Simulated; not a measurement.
Reaction (substitution at a C–Sn bond): `[CH3][Sn]([OH])([Cl])[Cl]` + `NC[SiH2]O` → `CO[SiH2]CN` + `[OH][SnH]([Cl])[Cl]`

Calculated with an electronic-structure code (gas phase, PBE0-D4/def2-TZVP geometries, no zero-point term in ΔE). CCSD(T)/CBS adds triple-zeta CCSD(T) − MP2 to the extrapolated MP2 energy (def2 sets, frozen cores). DFT in def2-TZVPP. B3LYP here is the variant with VWN-RPA as its local correlation; programs differ in this. def2 core potentials past Kr. For Sn outer-core shells are correlated without core-valence functions, which leaves a few kJ/mol of doubt a bond. One conformer a species, not always the lowest.

CCSD(T)/CBS gives +1.15 eV.

**Question.** Another level gave +1.08 eV. Which?
A. MP2/def2-TZVPP
B. B3LYP-D4/def2-TZVPP
C. r2SCAN-D4/def2-TZVPP
D. HF/def2-TZVPP

**Answer.** C. r2SCAN-D4 1.08, MP2/def2-TZVPP 1.21, B3LYP-D4 1.01, HF/def2-TZVPP 0.90 eV.

Largest T1 diagnostic among the species: 0.012.

In def2-TZVPP, CCSD(T) changes the Hartree–Fock value by +0.21 eV (the triples alone add +0.02 eV) and MP2 changes it by +0.31 eV.

CCSD(T)/CBS has its own doubt, a few kJ/mol and more with outer-core shells, so smaller differences from it don't rank the levels.

Wall-clock times of runs on species here: CCSD(T)/def2-TZVPP single point (4 runs), 5.5 s to 6.1 min each. They ran on 2 to 4 threads of Arm Neoverse V1 or Arm Neoverse V2 (where recorded), plus one NVIDIA H100 GPU for one of the runs. Some shared hosts and GPUs; development build.
